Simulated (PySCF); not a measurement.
Two-component Hartree-Fock for Fr⁵¹⁺ (francium, charge +51)

Start: [Kr]. Calculated with PySCF 2.14 in an uncontracted even-tempered set (16 s from 7.7 bohr⁻², ratio 2.8; 14 p from 10 bohr⁻², ratio 2.8; 8 d from 18 bohr⁻², ratio 2.8; 4 f from 46 bohr⁻², ratio 3): generalised Hartree-Fock with the X2C-1e Hamiltonian and a Gaussian nucleus; one run each with spin-orbit coupling (SO) switched off, then screened by Boettger's factors.

| spinor shell | electrons | ε, spin-free (eV) | ε, screened SO (eV) | weight of nominal j (screened SO) | rms radius, screened SO (bohr) |
| --- | --- | --- | --- | --- | --- |
| 1s1/2 | 2 | -104470.4 | -104414.4 | 1.000 | 0.0166 |
| 2s1/2 | 2 | -21503.0 | -21484.9 | 1.000 | 0.0671 |
| 2p1/2 | 2 | -18633.5 | -20761.6 | 1.000 | 0.0565 |
| 2p3/2 | 4 | -18633.5 | -17843.6 | 1.000 | 0.0654 |
| 3s1/2 | 2 | -7319.6 | -7313.2 | 1.000 | 0.169 |
| 3p1/2 | 2 | -6491.2 | -6994.7 | 1.000 | 0.161 |
| 3p3/2 | 4 | -6491.2 | -6298.4 | 1.000 | 0.178 |
| 3d3/2 | 4 | -5717.4 | -5801.7 | 1.000 | 0.154 |
| 3d5/2 | 6 | -5717.4 | -5656.4 | 1.000 | 0.158 |
| 4s1/2 | 2 | -3408.5 | -3406.3 | 1.000 | 0.355 |
| 4p1/2 | 2 | -3104.6 | -3267.2 | 1.000 | 0.347 |
| 4p3/2 | 4 | -3104.6 | -3041.8 | 1.000 | 0.371 |

```csv
quantity,spin-free,screened SO
E (hartree),-22317.45476,-22374.83870
M_J,0,0
⟨J²⟩,0.000,0.000
⟨L²⟩,0.000,0.165
⟨S²⟩,0.000,0.165
```

Breit and QED terms are absent; they matter most for the inner s and p1/2 levels.

Densities and radii are taken from the X2C orbitals without a picture-change correction, which distorts them close to the nucleus.

Without spin-orbit coupling the j labels of p, d and f shells carry no meaning; the spin-free column gives the mean over the occupied spinors of each nl shell.
